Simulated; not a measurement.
**Abstraction of Cl: SnH2Cl2 + CH2F → SnH2Cl + CH2ClF**

Species: SnH2Cl2 `[Cl][SnH2][Cl]`, singlet; CH2F `[CH2]F`, doublet; SnH2Cl `[Cl][SnH2]`, doublet; CH2ClF `FCCl`, singlet. A radical takes Cl: the energy is the difference in strength between the Sn–Cl bond broken and the C–Cl bond made.

Shapes, held fixed at every level: PBE0-D4/def2-TZVP. Programs: an electronic-structure code. The zero-point and thermal change to 298 K, harmonic and unscaled (PBE0-D4/def2-TZVP), is +6.6 kJ/mol.

```tsv
level	kind	ΔH(298 K) (kJ/mol)	less CCSD(T)/def2-TZVPP	core time (sum over the molecules)
MP2/def2-TZVPP	perturbation theory	+27.7	-1.1	–
BHLYP-D4/def2-TZVPP	global hybrid	+40.0	+11.2	11 s
PBE0-D4/def2-TZVPP	global hybrid	+24.6	-4.2	9.8 s
r2SCAN0-D4/def2-TZVPP	global hybrid	+35.9	+7.1	18 s
wB97M-V/def2-TZVPP	range-separated hybrid	+23.1	-5.7	37 s
CCSD(T)/def2-SVP	coupled cluster or CI	+30.0	+1.2	7.7 s
CCSD/def2-SVP	coupled cluster or CI	+33.6	+4.8	–
CCSD(T)/def2-TZVPP	coupled cluster or CI	+28.8	0.0	54 s
```

The highest level, CCSD(T)/def2-TZVPP, gives ΔH(298 K) = +28.8 kJ/mol; the levels span +23.1 to +40.0. The column of differences is taken from that level and isn't an error. No measured value is set beside it here. Open shells run unrestricted. For atoms past krypton def2 sets carry core potentials with scalar relativity. Outer-core shells of Sn are correlated in most correlated rows, in sets that cover them unevenly. Core time is wall time times threads, on shared x86 and Arm servers, and rough.

Timing: 28 timed runs behind this (inputs of 4 to 5 atoms) took 0.35 to 22 s of wall time each (median 2.2 s), on 2 to 4 threads of Arm Neoverse V2 (where recorded). For example: CCSD(T)/def2-SVP single point (4 runs), 0.35 to 1.4 s each; PBE0-D4/def2-TZVP vibrational analysis (4 runs), 8 to 22 s each. The times give a sense of scale, and aren't a controlled comparison. Some hosts were shared with other jobs. The program was a development build.
